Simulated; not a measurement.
Q: The dubnium ion Db39+ is in [Kr] 4d10 4f14 5s2 5p(1/2: 2, 3/2: 2). Calculated with a radial shooting solver on a logarithmic mesh with Libxc functionals: Dirac Kohn-Sham, PBE, spin-unpolarised, spherical densities, finite nucleus; Fermi nuclear charge, rms radius of each element as measured or else 0.836 A^(1/3) + 0.57 fm. Sub-shells are occupied by j as written (lower j first in brackets). One electron is removed from 5p3/2, 5p1/2, 5s1/2, 4f7/2 in turn, with full relaxation. Which removal costs least, and what does each cost?

A: 5p3/2 1478.3 eV; 5p1/2 1653.6 eV; 5s1/2 1748.0 eV; 4f7/2 2015.7 eV. The 5p3/2 electron leaves first.

Run times: 5 timed runs behind this took 0.13 to 0.15 s of wall time each (median 0.14 s), on one thread (processor not recorded).
